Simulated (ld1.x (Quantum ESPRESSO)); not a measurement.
# Building the RRKJ potential for Sm (Z = 62) (LDA (PZ), non-relativistic).

The input file (ld1.x (Quantum ESPRESSO) 7.5):

```
&input
   title='Sm', zed=62., rel=0, dft='PZ', iswitch=3,
   config='[Xe] 4f6 5d0 6s0 6p0',
   nld=4, rlderiv=2.75, eminld=-6.0, emaxld=5.0, deld=0.02
 /
 &inputp
   pseudotype=2, tm=.false., rho0=0.01, lloc=0,
   nlcc=.false.,
   file_pseudopw='Sm.UPF', file_wfcaegen='ae.wfc', file_wfcncgen='nc.wfc', file_beta='beta', file_chi='chi'
 /
4
5P  2  1   6.00   0.00  2.55  2.55  0.0
5D  3  2   0.00   0.00  2.10  2.10  0.0
4F  4  3   6.00   0.00  0.90  0.90  0.0
5S  1  0   2.00   0.00  2.40  2.40  0.0
 &test
   configts(1)='4f6 5s2 5p6 5d0 6s0 6p0'
 /
```

Command:

```bash
ld1.x < Sm.in > Sm.out
```

Resulting log (shortened: banner, matrices, multipoles, cross overlaps and the repeated all-electron block are left out):

```
Program LD1 v.7.5
     --------------------------- All-electron run ----------------------------

     Sm

     atomic number is 62.00
     dft =PZ   lsd =0 sic =0 latt =0  beta=0.20 tr2=1.0E-14
     Exchange-correlation= PZ
                           (   1   1   0   0   0   0   0)
     mesh =1259 r(mesh) =  99.27220 a.u. xmin = -7.00 dx = 0.01250
     1 Ry =  13.60569312 eV

     n l     nl                  e(Ry)          e(Ha)          e(eV)
     1 0     1S 1( 2.00)     -3235.3306     -1617.6653    -44018.9153
     2 0     2S 1( 2.00)      -511.9569      -255.9785     -6965.5290
     2 1     2P 1( 6.00)      -486.4193      -243.2097     -6618.0722
     3 0     3S 1( 2.00)      -112.4168       -56.2084     -1529.5083
     3 1     3P 1( 6.00)      -101.1233       -50.5616     -1375.8520
     4 0     4S 1( 2.00)       -22.6448       -11.3224      -308.0978
     4 1     4P 1( 6.00)       -18.3010        -9.1505      -248.9976
     3 2     3D 1(10.00)       -80.0126       -40.0063     -1088.6271
     5 0     5S 1( 2.00)        -3.7729        -1.8864       -51.3325
     5 1     5P 1( 6.00)        -2.6210        -1.3105       -35.6599
     4 2     4D 1(10.00)       -10.5859        -5.2930      -144.0290
     4 3     4F 1( 6.00)        -1.3901        -0.6950       -18.9132
     5 2     5D 1( 0.00)        -1.0400        -0.5200       -14.1495
     6 0     6S 1( 0.00)        -0.9479        -0.4739       -12.8965
     6 1     6P 1( 0.00)        -0.6946        -0.3473        -9.4502

     final scf error:  3.4E-15 reached in  28 iterations

     Etot =  -20061.262981 Ry,  -10030.631490 Ha, -272947.387777 eV

     Ekin =   20052.509798 Ry,   10026.254899 Ha,  272828.294653 eV
     Encl =  -47541.525432 Ry,  -23770.762716 Ha, -646835.405630 eV
     Eh   =    7867.606046 Ry,    3933.803023 Ha,  107044.233480 eV
     Exc  =    -439.853393 Ry,    -219.926696 Ha,   -5984.510280 eV

     normalization and overlap integrals

     s(1S/1S) =  1.000000  <r> =   0.0245  <r2> =    0.0008  r(max) =   0.0163
     s(2S/2S) =  1.000000  <r> =   0.1045  <r2> =    0.0128  r(max) =   0.0894
     s(2P/2P) =  1.000000  <r> =   0.0886  <r2> =    0.0095  r(max) =   0.0696
     s(3S/3S) =  1.000000  <r> =   0.2710  <r2> =    0.0837  r(max) =   0.2492
     s(3P/3P) =  1.000000  <r> =   0.2606  <r2> =    0.0785  r(max) =   0.2370
     s(4S/4S) =  1.000000  <r> =   0.6135  <r2> =    0.4245  r(max) =   0.5686
     s(4P/4P) =  1.000000  <r> =   0.6293  <r2> =    0.4503  r(max) =   0.5757
     s(3D/3D) =  1.000000  <r> =   0.2319  <r2> =    0.0632  r(max) =   0.1893
     s(5S/5S) =  1.000000  <r> =   1.4956  <r2> =    2.5154  r(max) =   1.3302
     s(5P/5P) =  1.000000  <r> =   1.6859  <r2> =    3.2214  r(max) =   1.4702
     s(4D/4D) =  1.000000  <r> =   0.6710  <r2> =    0.5224  r(max) =   0.5903
     s(4F/4F) =  1.000000  <r> =   0.9349  <r2> =    1.1581  r(max) =   0.5977
     s(5D/5D) =  1.000000  <r> =   2.4742  <r2> =    7.1042  r(max) =   2.0095
     s(6S/6S) =  1.000000  <r> =   3.6809  <r2> =   15.1405  r(max) =   3.3547
     s(6P/6P) =  1.000000  <r> =   4.3692  <r2> =   21.4254  r(max) =   3.9466

     ------------------------ End of All-electron run ------------------------

     --------------------- Generating NC pseudopotential ---------------------

      Generating local pot.: lloc=0, matching radius rcloc =   2.4000

      Wfc   5P  rcut= 2.580  Estimated cut-off energy=       27.64 Ry
      This function has    0 nodes for 0 < r <    2.580

      Wfc   5D  rcut= 2.112  Estimated cut-off energy=       51.59 Ry
      This function has    0 nodes for 0 < r <    2.112

      Wfc   4F  rcut= 0.903  Estimated cut-off energy=      360.85 Ry
      This function has    0 nodes for 0 < r <    0.903

     ------------------- End of pseudopotential generation -------------------

     Computing logarithmic derivative in   2.76388

       Warning: n=4, l=3 expected 0 nodes, found 1
       Setting wfc to zero for this iteration
       (This warning will only be printed once per wavefunction)

     Computing logarithmic derivative in   2.76388
     Computing the partial wave expansion
       no projector for channel:   0
     R is outside the sphere for l=    1 j= 0.00
     R is outside the sphere for l=    2 j= 0.00
     R is outside the sphere for l=    3 j= 0.00

     ---------------------- Testing the pseudopotential ----------------------

     Sm

     atomic number is 62.00   valence charge is 16.00
     dft =PZ   lsd =0 sic =0 latt =0  beta=0.20 tr2=1.0E-14
     mesh =1259 r(mesh) =  99.27220 xmin = -7.00 dx = 0.01250

     n l     nl             e AE (Ry)        e PS (Ry)    De AE-PS (Ry)
     4 3     4F   1( 6.00)       -1.39010       -1.39010        0.00000
     1 0     5S   1( 2.00)       -3.77287       -3.77287        0.00000
     2 1     5P   1( 6.00)       -2.62096       -2.62096        0.00000
     3 2     5D   1( 0.00)       -1.03997       -1.03997        0.00000
     2 0     6S   1( 0.00)       -0.94788       -1.06330        0.11543  !
     3 1     6P   1( 0.00)       -0.69457       -0.76855        0.07398  !

     eps = 5.2E-15  iter = 13

     Etot =  -20061.262981 Ry,  -10030.631490 Ha, -272947.387777 eV
     Etotps =  -160.624523 Ry,     -80.312262 Ha,   -2185.407975 eV

     Ekin =     193.699879 Ry,      96.849939 Ha,    2635.421105 eV
     Encl =    -310.159504 Ry,    -155.079752 Ha,   -4219.935033 eV
     Ehrt =     134.506686 Ry,      67.253343 Ha,    1830.056689 eV
     Ecxc =     -17.594151 Ry,      -8.797076 Ha,    -239.380621 eV
     Epseu=    -161.077432 Ry,     -80.538716 Ha,   -2191.570114 eV

     ---------------------- End of pseudopotential test ----------------------
```

Generation and configuration tests took about 2.4 s on one core of a shared server CPU.

Transferability test of the new file with ld1.x, input:

```
&input
   title='Sm', zed=62., rel=0, dft='PZ', iswitch=2,
   config='[Xe] 4f6 5d0 6s0 6p0'
 /
 &test
   file_pseudo='Sm.UPF', nconf=10,
   configts(1)='4f6 5s2 5p6 5d0 6s0 6p0',
   configts(2)='4f6 5s2 5p6 5d0 6s2 6p0',
   configts(3)='4f6 5s2 5p6 5d0 6s1 6p0',
   configts(4)='4f5 5s2 5p6 5d0 6s0 6p0',
   configts(5)='4f7 5s2 5p6 5d0 6s0 6p0',
   configts(6)='4f4 5s2 5p6 5d0 6s0 6p0',
   configts(7)='4f5 5s2 5p6 5d0 6s2 6p0',
   configts(8)='4f6 5s1 5p6 5d0 6s2 6p0',
   configts(9)='4f6 5s2 5p6 5d0 6s0 6p0', lsdts(9)=1,
   configts(10)='4f6 5s2 5p6 5d0 6s2 6p0', lsdts(10)=1
 /
```

```bash
ld1.x < Sm.test.in > Sm.test.out
```

Pseudopotential blocks of its output, shortened (energy terms left out; the distinct warnings before each block abridged to one line each):

```
     Warning: n=4, l=3 expected 0 nodes, found 1
     ---------------------- Testing the pseudopotential ----------------------

     n l     nl             e AE (Ry)        e PS (Ry)    De AE-PS (Ry)
     4 3     4F   1( 6.00)       -1.39010       -1.39010       -0.00000
     1 0     5S   1( 2.00)       -3.77287       -3.77287       -0.00000
     2 1     5P   1( 6.00)       -2.62096       -2.62096       -0.00000
     3 2     5D   1( 0.00)       -1.03997       -1.03997       -0.00000
     2 0     6S   1( 0.00)       -0.94788       -1.06330        0.11543  !
     3 1     6P   1( 0.00)       -0.69457       -0.76855        0.07398  !

     eps = 6.9E-15  iter = 14

     Etot =  -20061.262981 Ry,  -10030.631490 Ha, -272947.387777 eV
     Etotps =  -160.624522 Ry,     -80.312261 Ha,   -2185.407955 eV

     ---------------------- End of pseudopotential test ----------------------

          ---------------------- Testing the pseudopotential ----------------------

     n l     nl             e AE (Ry)        e PS (Ry)    De AE-PS (Ry)
     4 3     4F   1( 6.00)       -0.43483       -0.32794       -0.10689  !
     1 0     5S   1( 2.00)       -2.81619       -2.72431       -0.09188  !
     2 1     5P   1( 6.00)       -1.67127       -1.58548       -0.08579  !
     3 2     5D   1( 0.00)       -0.18064       -0.12514       -0.05550  !
     2 0     6S   1( 2.00)       -0.25693       -0.27199        0.01506  !
     3 1     6P   1( 0.00)       -0.10222       -0.09277       -0.00945  !

     eps = 2.9E-15  iter = 20

     Etot =  -20062.470194 Ry,  -10031.235097 Ha, -272963.812742 eV
     Etotps =  -161.937651 Ry,     -80.968825 Ha,   -2203.273983 eV
     dEtot_ae =      -1.207213 Ry
     dEtot_ps =      -1.313129 Ry,   Delta E=       0.105916 Ry

     ---------------------- End of pseudopotential test ----------------------

          ---------------------- Testing the pseudopotential ----------------------

     n l     nl             e AE (Ry)        e PS (Ry)    De AE-PS (Ry)
     4 3     4F   1( 6.00)       -0.87612       -0.80848       -0.06764  !
     1 0     5S   1( 2.00)       -3.25818       -3.20159       -0.05660  !
     2 1     5P   1( 6.00)       -2.11100       -2.05869       -0.05231  !
     3 2     5D   1( 0.00)       -0.58394       -0.54715       -0.03678  !
     2 0     6S   1( 1.00)       -0.60134       -0.64977        0.04843  !
     3 1     6P   1( 0.00)       -0.40217       -0.41484        0.01267  !

     eps = 4.8E-15  iter = 18

     Etot =  -20062.044537 Ry,  -10031.022268 Ha, -272958.021385 eV
     Etotps =  -161.481677 Ry,     -80.740839 Ha,   -2197.070144 eV
     dEtot_ae =      -0.781556 Ry
     dEtot_ps =      -0.857155 Ry,   Delta E=       0.075599 Ry

     ---------------------- End of pseudopotential test ----------------------

          ---------------------- Testing the pseudopotential ----------------------

     n l     nl             e AE (Ry)        e PS (Ry)    De AE-PS (Ry)
     4 3     4F   1( 5.00)       -2.69157       -2.63046       -0.06111  !
     1 0     5S   1( 2.00)       -4.83053       -4.81593       -0.01460  !
     2 1     5P   1( 6.00)       -3.62019       -3.59345       -0.02674  !
     3 2     5D   1( 0.00)       -1.85681       -1.82843       -0.02837  !
     2 0     6S   1( 0.00)       -1.53271       -1.76223        0.22952  !
     3 1     6P   1( 0.00)       -1.21146       -1.40754        0.19608  !

     eps = 5.8E-15  iter = 12

     Etot =  -20059.239231 Ry,  -10029.619615 Ha, -272919.853255 eV
     Etotps =  -158.627338 Ry,     -79.313669 Ha,   -2158.234886 eV
     dEtot_ae =       2.023750 Ry
     dEtot_ps =       1.997184 Ry,   Delta E=       0.026566 Ry

     ---------------------- End of pseudopotential test ----------------------

          ---------------------- Testing the pseudopotential ----------------------

     n l     nl             e AE (Ry)        e PS (Ry)    De AE-PS (Ry)
     4 3     4F   1( 7.00)       -0.34456       -0.36078        0.01622  !
     1 0     5S   1( 2.00)       -2.86590       -2.86884        0.00293
     2 1     5P   1( 6.00)       -1.76099       -1.77225        0.01126  !
     3 2     5D   1( 0.00)       -0.37411       -0.37790        0.00379
     2 0     6S   1( 0.00)       -0.46457       -0.50971        0.04515  !
     3 1     6P   1( 0.00)       -0.29109       -0.30613        0.01504  !

     eps = 4.4E-15  iter = 14

     Etot =  -20062.102214 Ry,  -10031.051107 Ha, -272958.806132 eV
     Etotps =  -161.475698 Ry,     -80.737849 Ha,   -2196.988794 eV
     dEtot_ae =      -0.839234 Ry
     dEtot_ps =      -0.851176 Ry,   Delta E=       0.011942 Ry

     ---------------------- End of pseudopotential test ----------------------

          Warning: n=2, l=0 expected 1 nodes, found 2
     Warning: n=2, l=1 expected 0 nodes, found 1
     ---------------------- Testing the pseudopotential ----------------------

     n l     nl             e AE (Ry)        e PS (Ry)    De AE-PS (Ry)
     4 3     4F   1( 4.00)       -4.17706       -4.00080       -0.17626  !
     1 0     5S   1( 2.00)       -5.98640       -5.95221       -0.03419  !
     2 1     5P   1( 6.00)       -4.71415       -4.65316       -0.06100  !
     3 2     5D   1( 0.00)       -2.78058       -2.69751       -0.08306  !
     2 0     6S   1( 0.00)       -2.19070       -2.58490        0.39420  !
     3 1     6P   1( 0.00)       -1.80790       -2.19394        0.38604  !

     eps = 6.5E-16  iter = 15

     Etot =  -20055.818827 Ry,  -10027.909414 Ha, -272873.316295 eV
     Etotps =  -155.320723 Ry,     -77.660361 Ha,   -2113.246088 eV
     dEtot_ae =       5.444154 Ry
     dEtot_ps =       5.303799 Ry,   Delta E=       0.140354 Ry

     ---------------------- End of pseudopotential test ----------------------

          ---------------------- Testing the pseudopotential ----------------------

     n l     nl             e AE (Ry)        e PS (Ry)    De AE-PS (Ry)
     4 3     4F   1( 5.00)       -1.55248       -1.30252       -0.24997  !
     1 0     5S   1( 2.00)       -3.70459       -3.53854       -0.16605  !
     2 1     5P   1( 6.00)       -2.50570       -2.34138       -0.16431  !
     3 2     5D   1( 0.00)       -0.82108       -0.70178       -0.11930  !
     2 0     6S   1( 2.00)       -0.71349       -0.77195        0.05846  !
     3 1     6P   1( 0.00)       -0.48054       -0.50018        0.01965  !

     eps = 8.7E-15  iter = 15

     Etot =  -20061.498105 Ry,  -10030.749053 Ha, -272950.586806 eV
     Etotps =  -161.138460 Ry,     -80.569230 Ha,   -2192.400437 eV
     dEtot_ae =      -0.235124 Ry
     dEtot_ps =      -0.513938 Ry,   Delta E=       0.278814 Ry

     ---------------------- End of pseudopotential test ----------------------

          ---------------------- Testing the pseudopotential ----------------------

     n l     nl             e AE (Ry)        e PS (Ry)    De AE-PS (Ry)
     4 3     4F   1( 6.00)       -1.30471       -1.12985       -0.17486  !
     1 0     5S   1( 1.00)       -3.63606       -3.49356       -0.14250  !
     2 1     5P   1( 6.00)       -2.45638       -2.32593       -0.13045  !
     3 2     5D   1( 0.00)       -0.80808       -0.71503       -0.09305  !
     2 0     6S   1( 2.00)       -0.71019       -0.76045        0.05026  !
     3 1     6P   1( 0.00)       -0.47819       -0.49605        0.01786  !

     eps = 6.6E-15  iter = 17

     Etot =  -20059.253254 Ry,  -10029.626627 Ha, -272920.044045 eV
     Etotps =  -158.837821 Ry,     -79.418911 Ha,   -2161.098652 eV
     dEtot_ae =       2.009727 Ry
     dEtot_ps =       1.786701 Ry,   Delta E=       0.223026 Ry

     ---------------------- End of pseudopotential test ----------------------

          ---------------------- Testing the pseudopotential ----------------------

     n l     nl             e AE (Ry)        e PS (Ry)    De AE-PS (Ry)
     4 3     4F   1( 6.00)       -1.49044       -1.65020        0.15976  !
     1 0     5S   1( 1.00)       -3.83321       -3.88564        0.05242  !
     2 1     5P   1( 3.00)       -2.66952       -2.69818        0.02867  !
     3 2     5D   1( 0.00)       -1.06144       -1.06104       -0.00040
     2 0     6S   1( 0.00)       -0.95558       -1.09887        0.14329  !
     3 1     6P   1( 0.00)       -0.69977       -0.79640        0.09663  !
     4 3     4F   2( 0.00)       -1.19797       -0.70867       -0.48930  !
     1 0     5S   2( 1.00)       -3.67394       -3.54330       -0.13064  !
     2 1     5P   2( 3.00)       -2.54294       -2.48766       -0.05528  !
     3 2     5D   2( 0.00)       -1.00692       -1.01050        0.00358
     2 0     6S   2( 0.00)       -0.93329       -0.97784        0.04455  !
     3 1     6P   2( 0.00)       -0.68337       -0.71162        0.02825  !

     eps = 9.7E-15  iter = 27

     Etot =  -20061.703131 Ry,  -10030.851565 Ha, -272953.376319 eV
     Etotps =  -161.949142 Ry,     -80.974571 Ha,   -2203.430323 eV
     dEtot_ae =      -0.440150 Ry
     dEtot_ps =      -1.324620 Ry,   Delta E=       0.884470 Ry

     ---------------------- End of pseudopotential test ----------------------

          BEWARE! Errors in PS-KS equations
     Warning: n=1, l=0 expected 0 nodes, found 1
     Warning: n=3, l=1 expected 1 nodes, found 3
     Warning: n=3, l=2 expected 0 nodes, found 2
     ---------------------- Testing the pseudopotential ----------------------

     n l     nl             e AE (Ry)        e PS (Ry)    De AE-PS (Ry)
     4 3     4F   1( 6.00)       -0.53290       -0.15987       -0.37303  !
     1 0     5S   1( 1.00)       -2.87644       -0.89951       -1.97692  !
     2 1     5P   1( 3.00)       -1.71976       -0.53812       -1.18164  !
     3 2     5D   1( 0.00)       -0.19753       -0.19753        0.00000
     2 0     6S   1( 1.00)       -0.26234       -0.44336        0.18102  !
     3 1     6P   1( 0.00)       -0.10501       -0.10501        0.00000
     4 3     4F   2( 0.00)       -0.24332       -0.24332        0.00000
     1 0     5S   2( 1.00)       -2.71768       -0.79502       -1.92266  !
     2 1     5P   2( 3.00)       -1.59449       -1.57539       -0.01911  !
     3 2     5D   2( 0.00)       -0.15816       -0.15816        0.00000
     2 0     6S   2( 1.00)       -0.24989       -0.17134       -0.07855  !
     3 1     6P   2( 0.00)       -0.09913       -0.09913        0.00000

     eps = 8.6E-16  iter = 14

     Etot =  -20062.906717 Ry,  -10031.453358 Ha, -272969.751942 eV
     Etotps =    -9.608980 Ry,      -4.804490 Ha,    -130.736834 eV
     dEtot_ae =      -1.643736 Ry
     dEtot_ps =     151.015542 Ry,   Delta E=    -152.659278 Ry

     ---------------------- End of pseudopotential test ----------------------
```
